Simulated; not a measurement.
Reactions of CH₅AlF₂OSi (`[CH3][AlH][O][SiH](F)F`).

Computed with an electronic-structure code on PBE0-D4/def2-TZVP structures; ΔE is electronic, products minus reactants. CCSD(T)/CBS is the MP2 limit (def2-TZVPP, def2-QZVPP) plus CCSD(T) − MP2 in def2-TZVPP, frozen cores. This one scheme is used for every species. DFT in def2-TZVPP. For Br, Se outer-core shells are correlated without core-valence functions, which leaves a few kJ/mol of doubt a bond. Scalar relativity is left out up to krypton. One conformer a species, not always the lowest.

```csv
reaction,MP2/CBS(def2) (kJ/mol),PBE0-D4 (kJ/mol),HF/CBS(def2) (kJ/mol),ωB97M-V (kJ/mol),CCSD(T)/CBS(def2) (kJ/mol)
`[CH3][AlH][O][SiH](F)F` + `BBr` → `F[SiH](F)Br` + `B[O][AlH][CH3]`,2,-5,8,-4,4
`[CH3][AlH][O][SiH](F)F` → `F[SiH](F)C[O][AlH2]`,279,258,277,263,271
`[CH3][AlH][O][SiH](F)F` + `BOC[SiH3]` → `BOC[SiH](F)F` + `[CH3][AlH][O][SiH3]`,39,39,38,38,40
`[CH3][AlH][O][SiH](F)F` + `NBO` → `[CH3][AlH][O]BN` + `O[SiH](F)F`,28,27,30,27,28
`[CH3][AlH][O][SiH](F)F` + HBr → `F[SiH](F)Br` + `[CH3][AlH][OH]`,50,48,76,54,56
`[CH3][AlH][O][SiH](F)F` → `C[Si](F)(F)[O][AlH2]`,-4,-8,-9,-8,-6
`[CH3][AlH][O][SiH](F)F` + `C[SeH]` → `[CH3][AlH][Se]C` + `O[SiH](F)F`,45,40,68,51,48
`[CH3][AlH][O][SiH](F)F` + `N=C(O)[SiH3]` → `[CH3][AlH][C](=N)O` + `F[SiH](F)O[SiH3]`,59,61,54,58,59
`[CH3][AlH][O][SiH](F)F` + HCl → `[CH3][AlH][Cl]` + `O[SiH](F)F`,-3,-7,2,-3,0
`[CH3][AlH][O][SiH](F)F` → `F[Si]F` + `[CH3][AlH][OH]`,310,294,320,280,296
```

Largest T1 diagnostic: 0.015, for `F[Si]F`.

Wall times of runs on species here (2 to 12 atoms): PBE0-D4/def2-TZVPP single point (22 runs), 0.2 to 6 s each; PBE0-D4/def2-TZVP vibrational analysis (16 runs), 1.5 s to 3.6 min each. They ran on 2 to 4 threads of various AMD EPYC, Arm Neoverse and Intel Xeon processors (where recorded). Some hosts were shared with other jobs. The program was a development build.
